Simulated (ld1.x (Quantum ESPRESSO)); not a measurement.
# Ra (Z = 88): excitation energies, all-electron against TM

ld1.x (Quantum ESPRESSO) 7.5 input, shortened:

```
&input
   title='Ra', zed=88., rel=1, dft='PBESOL', iswitch=3,
   config='[Rn] 6d0 7s1.5 7p0'
 /
 &inputp
   pseudotype=2, tm=.true., lloc=-1, rcloc=3.05,
   nlcc=.false.
 /
3
6S  1  0   2.00   0.00  2.85  2.85  0.0
6P  2  1   6.00   0.00  3.00  3.00  0.0
6D  3  2   0.00   0.00  3.15  3.15  0.0
 &test
   configts(1)='6s2 6p6 6d0 7s1.5 7p0'
 /
```

Occupied shells without a wave of their own: 7s. They enter only through the test configuration that unscreens the potential.

Energies are relative to the spin-unpolarised reference configuration 6s2 6p6 6d0 7s1.5 7p0; without spin polarisation the order of configurations can differ from experiment.

```tsv
valence configuration	charge	ΔE all-electron (eV)	error AE − PS (meV)
6s2 6p6 6d0 7s2 7p0	0	-2.184	-239
6s2 6p6 6d0 7s1 7p0	+1	3.287	+320
6s2 6p6 6d0 7s0 7p0	+2	13.363	+1286
6s2 6p6 6d1 7s0 7p0	+1	4.904	+893
6s1 6p6 6d0 7s2 7p0	+1	37.844	-752
6s2 6p6 6d0 7s1 7p1	0	0.187	+190
6s2 6p6 6d1 7s1 7p0	0	-0.191	+217
```

Levels in the configuration 6s2 6p6 6d0 7s1 7p0:

```csv
level,all-electron (eV),pseudo (eV)
6s,-40.727,-40.524
6p,-22.238,-22.050
7s,-7.713,-6.980
```

ld1.x printed “convergence not achieved” for 6 of the counted tests; their residual had stalled under 1e-8, short of the target of 1e-14. The 7s level has no wave, so the channel is fitted at the deeper level alone: the likely source of the large errors.

The potential misses its own reference levels by up to 0.6 eV.

Run time: the calculation behind this took 4.1 s (wall time) on one thread (processor not recorded).
